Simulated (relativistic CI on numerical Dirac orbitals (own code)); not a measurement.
## Inner-shell lines of Sg83+

Method of calculation: Dirac-Coulomb-Breit CI, separate exchange-only KLI orbitals for each configuration, model QED (radiative potential, 1s self-energy scaled to tabulated hydrogen-like ionisation energies), valence Slater integrals scaled by 0.85 (own radial code, finite nucleus).

Configurations in the expansion (outside the closed core 1s2 2s2 3s2 3p6): 2p6 3d5, 2p5 3d6, 2p5 3d5 4s. Levels of other configurations are missing.

The table holds the strongest lines. The upper levels have an inner-shell vacancy. Auger decay, open to those above the ionisation limit, is not computed, and radiative decays to configurations outside the model are missing too. Absolute energies can be off by a few tenths of a per cent, and at this charge the scaling can make term splittings too narrow, so close lines can change order. LS names give the leading component, which can be well under half, for lower levels too. Brackets number the levels in order of energy.

```tsv
E (eV)	Upper	Lower	A (s⁻¹)	gA (s⁻¹)
19160.3	2p5 3d6 2I°_13/2 [104]	2p6 3d5 2I_13/2 [14]	5.81e+15	8.13e+16
19163.9	2p5 3d6 4G°_11/2 [102]	2p6 3d5 4G_11/2 [12]	4.50e+15	5.40e+16
19168.4	2p5 3d6 2G°_9/2 [130]	2p6 3d5 2G_9/2 [25]	5.75e+15	5.75e+16
19169.5	2p5 3d6 2D°_5/2 [45]	2p6 3d5 2D_5/2 [1]	1.24e+16	7.44e+16
19171.4	2p5 3d6 2H°_11/2 [70]	2p6 3d5 2H_11/2 [3]	8.76e+15	1.05e+17
19175.6	2p5 3d6 2G°_9/2 [71]	2p6 3d5 2H_11/2 [3]	4.86e+15	4.86e+16
19186.0	2p5 3d6 2F°_7/2 [83]	2p6 3d5 2G_9/2 [6]	9.50e+15	7.60e+16
19188.3	2p5 3d6 2F°_7/2 [150]	2p6 3d5 2G_9/2 [32]	9.19e+15	7.35e+16
19188.3	2p5 3d6 2F°_7/2 [134]	2p6 3d5 2G_9/2 [25]	9.01e+15	7.21e+16
19192.6	2p5 3d6 4D°_5/2 [148]	2p6 3d5 2F_7/2 [30]	7.94e+15	4.76e+16
19192.7	2p5 3d6 2G°_9/2 [147]	2p6 3d5 2H_11/2 [29]	8.91e+15	8.91e+16
19194.2	2p5 3d6 2H°_11/2 [118]	2p6 3d5 2I_13/2 [14]	7.67e+15	9.20e+16
19194.5	2p5 3d6 2F°_7/2 [119]	2p6 3d5 4G_9/2 [15]	8.42e+15	6.74e+16
19199.7	2p5 3d6 2H°_9/2 [121]	2p6 3d5 4G_11/2 [12]	5.75e+15	5.75e+16
26713.9	2p5 3d6 2G°_9/2 [429]	2p6 3d5 2H_11/2 [3]	6.71e+15	6.71e+16
26716.1	2p5 3d6 2I°_13/2 [436]	2p6 3d5 2I_13/2 [14]	4.27e+15	5.98e+16
26735.1	2p5 3d6 2H°_11/2 [443]	2p6 3d5 2I_13/2 [14]	7.04e+15	8.45e+16
26738.9	2p5 3d6 2H°_11/2 [469]	2p6 3d5 2H_11/2 [29]	7.89e+15	9.46e+16
26746.9	2p5 3d6 2G°_7/2 [488]	2p6 3d5 2D_5/2 [37]	6.17e+15	4.93e+16
26755.4	2p5 3d6 2D°_5/2 [489]	2p6 3d5 2D_5/2 [37]	7.36e+15	4.42e+16
```

The run behind this took 1.1 s (wall time) on one thread (processor not recorded).
